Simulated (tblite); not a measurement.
Torsional barriers computed with GFN2-xTB (tblite), climbing-image nudged elastic band, gas phase; electronic energies of the top image counted from the start geometry. The bands met a force threshold of 0.05 eV/Å; their tops weren't refined or checked by frequencies and can lie a kcal/mol or more above the method's true saddle points. Atom numbers follow the mapped SMILES.

Question: Rank the forward barriers of these bands, lowest first.
A. `[SiH3:1][S:2][C@H:3]1[CH2:4][CH:5]=[N:6][CH2:7]1`: C4–C3–S2–Si1 from -59° to 78°
B. `[CH3:1][CH2:2][S@@:3](=[O:4])[CH:5]([CH3:6])[CH3:7]`: C1–C2–S3–C5 from 76° to -176°
C. `[CH3:1][CH2:2][C@@H:3]([CH3:4])[S@:5]([CH3:6])=[O:7]`: C4–C3–S5–C6 from -76° to 30°
D. `[CH3:1][CH2:2][CH2:3][O-:4]` (charge -1): C1–C2–C3–O4 from 180° to -59°

Answer: B (1.7 kcal/mol), D (2.6 kcal/mol), C (3.2 kcal/mol), A (4.3 kcal/mol).

```tsv
SMILES	ends of the turned bond	barrier (kcal/mol)	end above start (kcal/mol)	dihedral at top (°)	bond at start (Å)	bond at top (Å)	Eyring rate at 298 K (s⁻¹)
CC[S@@](=O)C(C)C	sp3 carbon bound to sulfur / sulfinyl sulfur	1.7	0.2	130	1.868	1.879	4 × 10^11
CCC[O-]	chain CH2 carbon / sp3 carbon bound to oxygen	2.6	0.3	-119	1.580	1.598	8 × 10^10
CC[C@@H](C)[S@](C)=O	sp3 carbon bound to sulfur / sulfinyl sulfur	3.2	2.3	-9	1.875	1.888	3 × 10^10
[SiH3]S[C@H]1CC=NC1	sp3 carbon bound to sulfur / sulfur bonded to C and Si	4.3	1.6	11	1.834	1.850	4 × 10^9
```

Rates take the electronic barrier for the free energy of activation. GFN2-xTB barriers can miss by several kcal/mol, and conformer orders can be wrong, so the ranking may change at better levels.

Time and hardware: 4 timed runs behind this (inputs of 11 to 19 atoms) took 0.85 to 6.6 s of wall time each, on one thread of various Arm Neoverse processors. The hosts were shared, so the times are rough.
